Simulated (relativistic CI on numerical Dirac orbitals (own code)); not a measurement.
**Hyperfine structure of Th²⁴⁺, mass number 229**

Method of calculation: Dirac-Coulomb-Breit CI, separate exchange-only KLI orbitals for each configuration, QED by a radiative potential, unscaled Slater integrals (own radial code, finite nucleus).

Configuration list (outside the closed core [Kr] 4d10): 4f14.5s2.5p4, 4f14.5s.5p5, 4f14.5s2.5p3.5d, 4f14.5p6, 4f14.5s.5p4.5d, 4f14.5s2.5p3.5f, 4f13.5s2.5p5, 4f14.5s.5p4.5f, 4f14.5s2.5p3.5g, 4f14.5p5.5d, 4f14.5s2.5p3.6s. Double excitations out of closed p, d and f shells are left out; levels of such configurations are missing from the list, as are those of other unlisted configurations, and high levels can miss mixing partners.

Nuclear spin I = 5/2, μ = 0.46 μN, Q = 3.11 b (tables of Stone and Pyykkö). The electronic factors are computed for point nuclear moments, without core polarisation or the Bohr-Weisskopf and QED corrections.

```csv
Level,E (cm⁻¹),A (MHz),B (MHz)
4f14.5s2.5p4 3P_2,0,5002,23900
4f14.5s2.5p4 3P_1,449441,-10070,-89700
4f14.5s2.5p4 1D_2,471691,20270,-203000
4f14.5s.5p5 3P°_2,988489,40780,-165000
```

Levels with J = 0, under 50 % of one LS term, or S terms without an open s electron are left out. Small factors come from cancelling terms and can be off by tens of per cent or more.

At this charge energies of transitions that change n are usually good to better than 1 %, and those within a shell (Δn = 0) to a few per cent.

Question: Give the hyperfine levels of 4f14.5s2.5p4 3P_1 relative to its centre of gravity.

Answer: With K = F(F + 1) − I(I + 1) − J(J + 1), E = AK/2 + B[¾K(K + 1) − I(I + 1)J(J + 1)]/[2I(2I − 1)J(2J − 1)]: F = 3/2: -27500, F = 5/2: 81800, F = 7/2: -47600 MHz.

LS names give the leading component of a level, which can be under half, so a name can repeat, a term be missing and a line seem to break the LS rules.

The run behind this took 1.6 s of wall time on one thread of Arm Neoverse N1. The host was shared with other jobs.
